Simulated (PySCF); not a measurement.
BH2F, SMILES BF. Coordinates come from a PBE0-D3(BJ)/def2-TZVPD optimisation.

Q: Give the equilibrium geometry at PBE0-D3(BJ)/def2-TZVPD (PySCF confirms it by a frequency run) as Cartesian coordinates in Å, and its point group. (The exact figures need the calculation; the answer reports its results.)

A: point group C2v.
```xyz
4

B      0.0000     0.0000     0.6712
H      0.0000    -1.0593     1.2294
H      0.0000     1.0593     1.2294
F      0.0000     0.0000    -0.6461
```
Charge 0, spin multiplicity 1.
